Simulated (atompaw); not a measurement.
## Logarithmic derivatives: V, PAW (atompaw)

vanadium (V), PAW, made with atompaw 4.2.0.5 (PBEsol, scalar-relativistic). Core [Ne], reference 3s2 3p6 3d4 4s1 4p0. Waves: 3s (bound): rc 1.70 bohr; 4s (bound): rc 1.75 bohr; 3p (bound): rc 1.10 bohr; 4p (bound, empty): rc 1.75 bohr; 3d (bound): rc 1.75 bohr; 3d channel at 1.15 Ry: rc 1.75 bohr. Local part: troulliermartins scheme with l = 3 at 0 Ry, radius 1.70 bohr. Core correction: smooth core density matched at 1.25 bohr. Augmentation charge: gaussian compensation charge, radius 1.50 bohr; PAW radius 1.75 bohr; waves and projectors: custom polynom gramschmidtortho.

The phase is arctan(r·u′/u) with u = r·R(r), unwrapped; energies in Ry, scanned from -7 to 5 Ry. A pole is an energy at which the radial function vanishes at the test radius. The pseudo phase is shifted by a multiple of π to meet the all-electron one at the reference energy, and phase errors are pseudo minus all-electron; the curves can meet again beyond the range given. Levels narrower than the energy grid can be missing from the lists of poles.

```csv
channel,radius (bohr),reference energy (Ry),"poles, all-electron","poles, pseudo",unbroken range about the reference energy with phases within 0.05 rad,phase error 1 Ry above the reference energy (rad)
s,1.75,-0.29,-4.39,-4.39,the whole range,-0.000
p,1.75,-0.08,-2.29,"-2.30, 1.90",below 1.1,-0.021
d,1.75,-0.18,1.00,1.00,below 4.8,+0.000
```

Phases in the d channel:

| E (Ry) | all-electron | pseudo |
| --- | --- | --- |
| -7.00 | 1.355 | 1.355 |
| -6.76 | 1.351 | 1.351 |
| -6.52 | 1.346 | 1.347 |
| -6.28 | 1.342 | 1.343 |
| -6.04 | 1.337 | 1.338 |
| -5.80 | 1.332 | 1.333 |
| -5.56 | 1.327 | 1.328 |
| -5.32 | 1.321 | 1.322 |
| -5.08 | 1.315 | 1.315 |
| -4.84 | 1.308 | 1.309 |
| -4.60 | 1.301 | 1.301 |
| -4.36 | 1.292 | 1.293 |
| -4.12 | 1.284 | 1.284 |
| -3.88 | 1.274 | 1.274 |
| -3.64 | 1.263 | 1.263 |
| -3.40 | 1.250 | 1.251 |
| -3.16 | 1.236 | 1.237 |
| -2.92 | 1.220 | 1.220 |
| -2.68 | 1.200 | 1.201 |
| -2.44 | 1.177 | 1.178 |
| -2.20 | 1.149 | 1.150 |
| -1.96 | 1.114 | 1.115 |
| -1.72 | 1.068 | 1.069 |
| -1.48 | 1.006 | 1.007 |
| -1.24 | 0.916 | 0.917 |
| -1.00 | 0.777 | 0.778 |
| -0.76 | 0.541 | 0.542 |
| -0.52 | 0.126 | 0.126 |
| -0.28 | -0.457 | -0.457 |
| -0.04 | -0.933 | -0.933 |
| 0.20 | -1.212 | -1.212 |
| 0.44 | -1.374 | -1.374 |
| 0.68 | -1.478 | -1.478 |
| 0.92 | -1.552 | -1.552 |
| 1.16 | -1.607 | -1.607 |
| 1.40 | -1.652 | -1.652 |
| 1.64 | -1.691 | -1.691 |
| 1.88 | -1.725 | -1.725 |
| 2.12 | -1.758 | -1.757 |
| 2.36 | -1.789 | -1.789 |
| 2.60 | -1.821 | -1.820 |
| 2.84 | -1.855 | -1.853 |
| 3.08 | -1.891 | -1.889 |
| 3.32 | -1.931 | -1.927 |
| 3.56 | -1.976 | -1.971 |
| 3.80 | -2.029 | -2.021 |
| 4.04 | -2.093 | -2.080 |
| 4.28 | -2.172 | -2.153 |
| 4.52 | -2.272 | -2.242 |
| 4.76 | -2.403 | -2.356 |
| 5.00 | -2.573 | -2.500 |

Cost: the atompaw run behind this took 5.1 s of wall time on one thread (processor not recorded).
